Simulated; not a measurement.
Reaction (ligand exchange at a Ga–O bond): `C[O][Ga]([CH3])[SH]` + NH₃ → `[CH3][Ga]([NH2])[SH]` + CH₃OH

Isolated molecules relaxed with PBE0-D4/def2-TZVP; ΔE leaves out vibrations. CBS: MP2 limit from def2 TZ/QZ plus the TZ coupled-cluster correction, frozen cores. This one scheme is used for every species. Functionals use def2-TZVPP. For Ga outer-core shells are correlated without core-valence functions, which leaves a few kJ/mol of doubt a bond. Scalar relativity is left out up to krypton. One conformer a species, not always the lowest.

`C[O][Ga]([CH3])[SH]`:

Z-matrix (Å, degrees):
```
C
O 1 1.402
H 1 1.099 2 113.5
H 1 1.096 2 110.1 3 120.6
H 1 1.096 2 110.1 3 -120.6
Ga 2 1.787 1 123.2 3 -0.5
S 6 2.195 2 111.1 1 -179.9
C 6 1.954 2 122.5 1 0.1
H 7 1.344 6 92.0 2 0.0
H 8 1.090 6 110.7 2 -179.5
H 8 1.092 6 110.2 2 60.2
H 8 1.092 6 110.2 2 -59.0
```

NH₃:

```xyz
4

N     0.217    0.142   -0.110
H     0.513   -0.481    0.631
H    -0.478    0.764    0.284
H    -0.252   -0.425   -0.805
```

`[CH3][Ga]([NH2])[SH]`:

```xyz
10

C     0.917   -0.321    1.486
Ga   -0.213   -0.189   -0.103
N    -0.125    1.206   -1.261
S    -1.687   -1.771   -0.576
H     0.699   -1.229    2.047
H     1.971   -0.333    1.201
H     0.756    0.540    2.139
H    -0.693    1.299   -2.085
H     0.506    1.980   -1.149
H    -2.132   -1.181   -1.697
```

CH₃OH:

```xyz
6

C     0.303    0.188    0.004
O    -0.618   -0.778   -0.448
H     1.174    0.129   -0.649
H     0.635    0.000    1.033
H    -0.098    1.207   -0.055
H    -1.394   -0.746    0.115
```

```json
{"level": "ωB97X-V", "ΔE (kJ/mol)": "20.4"}
{"level": "PBE0", "ΔE (kJ/mol)": "17.0"}
{"level": "CAM-B3LYP", "ΔE (kJ/mol)": "18.9"}
{"level": "RPA@PBE/def2-TZVPP", "ΔE (kJ/mol)": "22.7"}
```

Task: What does CCSD(T)/CBS give? (Estimate.)

Result: the program gave: +18.0 kJ/mol. The listed levels differ from it by 2.4, -1.0, 0.9, 4.7 kJ/mol.

Largest T1 diagnostic among the species: 0.013.

From r2SCAN to r2SCAN0 (25 % exact exchange), in def2-TZVPP and without D4, ΔE moves by −3.8 kJ/mol. Leaving LDA and LC-ωPBE aside and taking each functional with its dispersion term where it has one, the values, not all of them listed here, spread over 9.8 kJ/mol, from PBE-QIDH to B97M-V. At CCSD(T), def2-SVP lies +8.9 kJ/mol from the extrapolated value and def2-TZVPP +3.7 kJ/mol.

CCSD(T)/CBS has its own doubt, a few kJ/mol and more with outer-core shells, so smaller differences from it don't rank the levels.

Wall-clock times of runs on species here (4 to 12 atoms): PBE0-D4/def2-TZVPP single point (4 runs), 0.46 to 18 s each on 2 threads, plus one NVIDIA H100 GPU for one of the runs; CCSD(T)/def2-SVP single point (4 runs), 0.51 to 15 s each on 2 threads, plus one NVIDIA H100 GPU for one of the runs; wB97X-V/def2-TZVPP single point (4 runs), 1.9 to 23 s each on 2 threads, plus one NVIDIA H100 GPU for one of the runs; PBE0-D4/def2-TZVP vibrational analysis (4 runs), 7.5 s to 3.4 min each on 2 threads, plus one NVIDIA H100 GPU for 2 of the runs. The processor was AMD EPYC 7R13 (where recorded). Some hosts and some GPUs were shared, and the program was a development build.
